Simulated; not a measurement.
`[SiH3][O][GaH][Br]` + `CSBO` → `CSBO[SiH3]` + `[OH][GaH][Br]`  (ligand exchange at the Si–O bond)

Computed with an electronic-structure code on PBE0-D4/def2-TZVP structures; ΔE is electronic, products minus reactants. CCSD(T)/CBS adds triple-zeta CCSD(T) − MP2 to the extrapolated MP2 energy (def2 sets, frozen cores). Functionals use def2-TZVPP. HSE06 is defined as in plane-wave codes. For Br, Ga outer-core shells are correlated without core-valence functions, which leaves a few kJ/mol of doubt a bond. Scalar relativity is left out up to krypton. One conformer a species, not always the lowest.

Q: Is it downhill or uphill in electronic energy at CCSD(T)/CBS, and by how much? (An estimate is asked.)

A: Computed: Uphill: ΔE = +9.7 kJ/mol.

Q: What do these levels give: PBE-D4, B97M-V, r2SCANh-D4, BHLYP-D4, CAM-B3LYP-D4, B2PLYP, PBE, HSE06, MP2/def2-TZVPP, SCS-MP2/def2-TZVPP, CCSD/def2-TZVPP, MP2/CBS(def2)? (Best estimate.)

A: Computed: PBE-D4 7.6, B97M-V 10.9, r2SCANh-D4 9.7, BHLYP-D4 13.1, CAM-B3LYP-D4 10.7, B2PLYP 10.4, PBE 7.8, HSE06 10.4, MP2/def2-TZVPP 11.4, SCS-MP2/def2-TZVPP 12.3, CCSD/def2-TZVPP 12.8, MP2/CBS(def2) 9.3 kJ/mol.

Largest T1 diagnostic among the species: 0.013.

Leaving LDA and LC-ωPBE aside and taking each functional with its dispersion term where it has one, the values, not all of them listed here, spread over 7.0 kJ/mol, from revPBE-D4 to BHLYP-D4. From BLYP to BHLYP (50 % exact exchange), in def2-TZVPP and without D4, ΔE moves by +4.6 kJ/mol. At CCSD(T), def2-SVP lies +8.3 kJ/mol from the extrapolated value and def2-TZVPP +2.1 kJ/mol.

Wall-clock times of runs on species here (5 to 12 atoms): revPBE-D4/def2-TZVPP single point (4 runs), 1.8 to 2.9 s each; PBE0-D4/def2-TZVPP single point (4 runs), 2.4 to 4.9 s each; CCSD(T)/def2-SVP single point (4 runs), 2.2 to 8.5 s each; PBE0-D4/def2-TZVP vibrational analysis (4 runs), 1.7 to 2.8 min each. They ran on 2 to 4 threads of Arm Neoverse V1 or Arm Neoverse V2 (where recorded). Some hosts were shared, and the program was a development build.
